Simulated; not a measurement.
Values are calculated unless marked as measured or tabulated.
All-electron atom: Sc3+ in [Ar]. Level of theory: scalar-relativistic Kohn-Sham, PBEsol, spin-polarised, spherical densities, finite nucleus; Fermi nuclear charge, rms radius 3.5459 fm (a radial shooting solver on a logarithmic mesh with Libxc functionals).

X-ray form factor f0, the Fourier transform of the density (f0(0) = 18):

sin(theta)/lambda (1/angstrom),f0 (electrons)
0.05,17.772
0.1,17.122
0.15,16.138
0.2,14.943
0.25,13.662
0.3,12.407
0.4,10.248
0.5,8.707
0.6,7.689
0.8,6.452
1,5.496
1.25,4.348
1.5,3.357
2,2.096

Time and hardware: the calculation behind this took 0.1 s (wall time) on one thread (processor not recorded).
